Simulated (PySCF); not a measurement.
Isomers of C3H5N. Isolated molecules, 0 K electronic values unless said otherwise. One relaxed conformer stands for each flexible species; it need not be the lowest. Strings in code marks are SMILES.

B3LYP has the VWN-RPA correlation part, as in Gaussian. Delta-SCF ions had no search for a lower state. 

A: `C=NC=C` (C–C–N–C torsion 180°)
B: `C(C)=C=N`
C: `C=C=CN`
D: `C(C)#CN`
E: `N#CCC`
F: `CN=C=C`

**Question.** Rank these by vertical ionisation energy (Delta-SCF) (lowest first), as PySCF with B3LYP-D3(BJ)/def2-TZVP gives it.

**Answer.** C (8.21 eV), D (8.36 eV), B (8.80 eV), F (8.85 eV), A (9.54 eV), E (11.81 eV)
